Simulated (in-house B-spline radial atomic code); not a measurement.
Ionisation energies along the 25-electron series, configuration [Ar] 3d7, as differences of self-consistent energies. Dirac energy differences include first-order Breit, QED and recoil terms. NIST's values go from ground level to ground level; the uncertainty of those that are theory runs from under 0.1 % in few-electron ions to several per cent in heavy many-electron ones. Computed with a radial B-spline atomic code at the basis-set limit: Dirac-Hartree-Fock, average of the configuration, finite nuclei.

For ions that NIST doesn't list, the configuration is carried over from the isoelectronic series.

```csv
ion,configuration after,ionisation energy (eV),IE/(q+1)² (eV),Breit and QED recoil part (eV),tabulated value (eV),computed minus tabulated (eV)
Ds85+,[Ar] 3d6,12557.7,1.6979,-16.037,12380,178
Rg86+,[Ar] 3d6,12842.8,1.6968,-16.593,-,-
Cn87+,[Ar] 3d6,13131.3,1.6957,-17.161,-,-
Fl89+,[Ar] 3d6,13718.4,1.6936,-18.333,-,-
Mc90+,[Ar] 3d6,14017.0,1.6927,-18.936,-,-
Lv91+,[Ar] 3d6,14319.0,1.6918,-19.552,-,-
Ts92+,[Ar] 3d6,14624.4,1.6909,-20.18,-,-
Og93+,[Ar] 3d6,14933.2,1.69,-20.819,-,-
```

Where a p, d or f electron is removed, the computed value is a mean over both j, so it misses the tabulated one by a part of the spin-orbit splitting; averaging over terms and missing correlation add to the gap, relatively most at low charge.

Run times: 16 timed runs behind this took 0.32 to 0.83 s of wall time each (median 0.55 s), on one thread (processor not recorded).
